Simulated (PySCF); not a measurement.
A series of related molecules.

All values: CAM-B3LYP/def2-SVPD (PySCF) at GFN2-xTB geometries, gas phase, one conformer each. Core orbitals are frozen in the response; Δα² is half the sum of the squared differences of the principal polarisabilities.

Question: Rank by HOMO–LUMO gap, lowest first.
A. `[SiH3]CCC(=O)O[SiH3]`
B. `O=C(CCF)O[SiH3]`
C. `C=CCCC(=O)O[SiH3]`
D. `CC#CCC(=O)O[SiH3]`
E. `N#CCC(=O)O[SiH3]`

Answer: D (9.66 eV), C (9.97 eV), A (10.25 eV), E (10.61 eV), B (10.75 eV).

Question: Rank by mean static polarisability, highest first.
A. `[SiH3]OC(=O)CC[SiH3]`
B. `O(C(=O)CO[SiH3])[SiH3]`
C. `O=C(CCF)O[SiH3]`
D. `C(CC(=O)O[SiH3])#CC`

Answer: A (13.85 Å³), D (13.20 Å³), B (12.56 Å³), C (10.12 Å³).

Question: Rank by HOMO energy, lowest first.
A. `O=C(CO[SiH3])O[SiH3]`
B. `C=CCCC(=O)O[SiH3]`
C. `CC#CCC(=O)O[SiH3]`
D. `N#CCC(=O)O[SiH3]`
E. `O=C(CCF)O[SiH3]`
F. `O=C(O[SiH3])CC[SiH3]`

Answer: D (-10.27 eV), E (-10.05 eV), A (-9.69 eV), F (-9.54 eV), B (-9.01 eV), C (-8.80 eV).

All values together:

```tsv
SMILES	formula	μ (D)	HOMO (eV)	LUMO (eV)	α (Å³)	Δα (Å³)	electrons	α per electron (Å³)
C=CCCC(=O)O[SiH3]	C5H10O2Si	1.99	-9.01	0.96	13.21	1.95	70	0.189
CC#CCC(=O)O[SiH3]	C5H8O2Si	2.07	-8.80	0.86	13.20	4.70	68	0.194
O=C(CCF)O[SiH3]	C3H7FO2Si	2.33	-10.05	0.70	10.12	3.12	64	0.158
O=C(CO[SiH3])O[SiH3]	C2H8O3Si2	1.52	-9.69	0.68	12.56	3.22	72	0.174
N#CCC(=O)O[SiH3]	C3H5NO2Si	3.08	-10.27	0.34	10.16	2.60	60	0.169
O=C(CC(F)F)O[SiH3]	C3H6F2O2Si	3.08	-10.23	0.59	10.21	2.95	72	0.142
O=C(CC[SiH3])O[SiH3]	C3H10O2Si2	2.66	-9.54	0.71	13.85	4.25	72	0.192
```

Conformers: `[CH2:1]=[CH:2][CH2:3][CH2:4][C:5](=[O:6])[O:7][SiH3:8]` with C1–C2–C3–C4 117°, C2–C3–C4–C5 -61°, C3–C4–C5–O6 -86°, C4–C5–O7–Si8 -173°; `[CH3:1][C:2]#[C:3][CH2:4][C:5](=[O:6])[O:7][SiH3:8]` with C3–C4–C5–O6 97°, C4–C5–O7–Si8 177°; `[O:1]=[C:2]([CH2:3][CH2:4][F:5])[O:6][SiH3:7]` with O1–C2–C3–C4 0°, C2–C3–C4–F5 180°, O1–C2–O6–Si7 0°; `[O:1]=[C:2]([CH2:3][O:4][SiH3:5])[O:6][SiH3:7]` with O1–C2–C3–O4 171°, C2–C3–O4–Si5 179°, O1–C2–O6–Si7 0°; `[N:1]#[C:2][CH2:3][C:4](=[O:5])[O:6][SiH3:7]` with C2–C3–C4–O5 -126°, C3–C4–O6–Si7 -178°; `[O:1]=[C:2]([CH2:3][CH:4]([F:5])[F:6])[O:7][SiH3:8]` with O1–C2–C3–C4 -28°, C2–C3–C4–F5 -80°, O1–C2–O7–Si8 1°; `[O:1]=[C:2]([CH2:3][CH2:4][SiH3:5])[O:6][SiH3:7]` with O1–C2–C3–C4 26°, C2–C3–C4–Si5 -48°, O1–C2–O6–Si7 0°.

How closely does the mean polarisability follow the number of electrons in this set?

The correlation coefficient is 0.58; α per electron runs from 0.142 to 0.194 Å³.

Cost: 7 timed runs behind this (TDDFT CAM-B3LYP/def2-SVPD; inputs of 12 to 18 atoms) took 36 s to 3.3 min of wall time each (median 99 s), on one thread of Intel Xeon Platinum 8259CL or Intel Xeon at 2.5 GHz. The hosts were shared with other jobs.
